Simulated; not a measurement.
Input (RI-MP2/cc-pV(T+d)Z):
A basis named .json is the Basis Set Exchange file of that set.

Input:
```yaml
crystal:
  periodic: [false, false, false]
  atoms:
    - {symbol: C, position_ang: [2.71617737, -0.55551525, 0.44735901]}
    - {symbol: O, position_ang: [1.85890709, 0.23824465, -0.37601860]}
    - {symbol: C, position_ang: [0.53566656, 0.12312694, -0.16844385]}
    - {symbol: C, position_ang: [-0.39232077, 0.82823894, -0.88972800]}
    - {symbol: S, position_ang: [-1.96371119, 0.41446337, -0.33759380]}
    - {symbol: C, position_ang: [-1.26546792, -0.66101332, 0.80622788]}
    - {symbol: N, position_ang: [0.03640239, -0.71455671, 0.78600292]}
    - {symbol: H, position_ang: [2.51500269, -1.61855502, 0.30991783]}
    - {symbol: H, position_ang: [3.72660095, -0.31826843, 0.12411650]}
    - {symbol: H, position_ang: [2.58753868, -0.30477123, 1.50092173]}
    - {symbol: H, position_ang: [-0.22179148, 1.53616200, -1.68101622]}
    - {symbol: H, position_ang: [-1.87837660, -1.23906528, 1.48119899]}
basis:
  gaussian:
    orbitals: cc-pV_T+d_Z.json
    fitting: {mean_field: def2-universal-jkfit, correlation: cc-pVTZ-RIFIT.json}
magnetization: {spin_polarized: false}
correlation: {method: mp2, electrons: outside_noble_gas}
```

End of the output:

```
integrals: 0.40 GiB planned
672 factors; integrals over basis functions are off by at most 1.3e0 eV
0.69 GiB of device memory are held for the factors and their scratch space
mean field: 1.17 GiB planned
mean field evaluation 1: about -18535.6048 eV, gradient 3.8e1 eV
mean field evaluation 2: about -18538.4950 eV, gradient 2.0e1 eV
mean field evaluation 4: about -18539.4470 eV, gradient 1.8e0 eV
mean field evaluation 8: about -18539.4614 eV, gradient 1.5e-6 eV
mean field -18539.46142878 eV, -681.3126410093 hartree, gradient 1.5e-6 eV, S^2 0.000000; 0 other end points of the search recorded, 0 dependent functions left out; unrestricted orbitals would lower it
11 core orbitals not correlated
758 factors; their error is unknown
reference -18539.46142878 eV, -681.3126410093 hartree; 19, 19 occupied and 259, 259 virtual orbitals, 758 factors
second order -34.09119983 eV of doubles, -0.00000000 eV of singles
Total energy: -18573.55262861 eV, -682.5654694951 hartree
```
